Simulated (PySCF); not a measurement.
Level of theory: PBE0-D3(BJ)/def2-TZVP (PySCF). Gas-phase values, no solvent. One relaxed conformer stands for a flexible species; it need not be the lowest. Excitations are Tamm–Dancoff values on a coarser integration grid. The basis has no diffuse functions, so Rydberg states are missing or too high.

Reference species (SMILES): `BBC#N` (neutral, multiplicity 1).

The S1 oscillator strength comes out as 0.002. The S1 excitation (TDA) is 4.24 eV. The LUMO is -3.02 eV.

After one change: the S1 oscillator strength stays essentially unchanged; the S1 excitation (TDA) falls by 3.54 eV; the LUMO rises by 0.16 eV.

**Question.** What was changed between the two runs? The new species is one of these.
A. `NC1=BB1`
B. `[H]/B=C\B=N`
C. `C=BB=N`
D. `B=BN=C`

**Answer.** D, `B=BN=C`
